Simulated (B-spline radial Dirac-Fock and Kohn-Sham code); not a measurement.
**Relativistic shifts of the levels of Fm⁺**

System: Fm⁺, configuration 1s2 2s2 2p6 3s2 3p6 3d10 4s2 4p6 4d10 4f14 5s2 5p6 5d10 5f12 6s2 6p6 7s1.

Both columns are ΔSCF binding energies of the configuration average from a radial B-spline solver: non-relativistic Hartree-Fock with a point nucleus, and Dirac-Fock with a finite nucleus and the Coulomb interaction alone, averaged over the two j levels with weights 2j+1.

```csv
shell,Hartree-Fock (eV),Dirac-Fock (eV),shift (eV),shift (%)
1s,120111.3,142922.0,+22810.66,+18.99
2s,21336.0,27740.2,+6404.21,+30.02
2p,20674.0,22903.0,+2228.94,+10.78
3s,5584.2,7257.5,+1673.30,+29.97
3p,5255.3,5903.9,+648.54,+12.34
3d,4647.3,4618.9,-28.33,-0.61
4s,1504.2,1977.9,+473.73,+31.49
4p,1346.6,1525.2,+178.63,+13.26
4d,1053.7,1044.2,-9.51,-0.90
5s,346.5,470.3,+123.83,+35.74
5p,280.6,322.2,+41.62,+14.83
5d,163.1,157.0,-6.14,-3.77
5f,24.92,14.98,-9.95,-39.91
6p,33.67,38.26,+4.59,+13.64
7s,9.68,11.56,+1.88,+19.44
```

Relativity binds 1s, 2s, 2p, 3s, 3p, 4s, 4p, 5s, 5p, 6p, 7s more strongly, among those listed most of all 5s in relative terms, and 3d, 4d, 5d, 5f more weakly, because the contracted s and p shells screen the nucleus better.

Values without a named source are computed, but for edge energies of neutral atoms, which are taken from tables.
